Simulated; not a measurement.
Species: Ni9+. Configuration: [He] 2s2 2p5 3s2 3p6 3d2 (not the ground configuration). Calculated with a radial shooting solver on a logarithmic mesh with Libxc functionals: non-relativistic Kohn-Sham, PBE, spin-polarised, spherical densities, point nucleus; open shells are filled with parallel spins first.

Radial electron density D(r) = 4 pi r^2 rho(r):

```
   r/bohr * D(r) (the largest magnitude, 34.9, reaches the edge; | marks zero)
 0.002236 |*
  0.00282 | *
 0.003528 |  *
 0.004413 |    *
 0.005566 |      *
 0.006963 |         *
 0.008711 |             *
  0.01099 |                  *
  0.01374 |                         *
   0.0172 |                                 *
  0.02169 |                                         *
  0.02713 |                                               *
  0.03421 |                                                    *
   0.0428 |                                                   *
  0.05355 |                                                *
  0.06753 |                                          *
  0.08449 |                                       *
   0.1057 |                                          *
   0.1333 |                                                 *
   0.1668 |                                                      *
   0.2086 |                                                 *
   0.2631 |                                   *
   0.3292 |                       *
   0.4118 |                      *
   0.5194 |                           *
   0.6498 |                          *
   0.8129 |                 *
    1.025 |       *
    1.283 | *
    1.605 *
    2.024 *
```

D(r) has 3 maxima, at r = 0.0380, 0.169, 0.576 bohr, and minima at 0.0852, 0.380 bohr, inside which lie 2.15, 9.54 electrons.

Time and hardware: the run behind this took 0.24 s of wall time on one thread (processor not recorded).
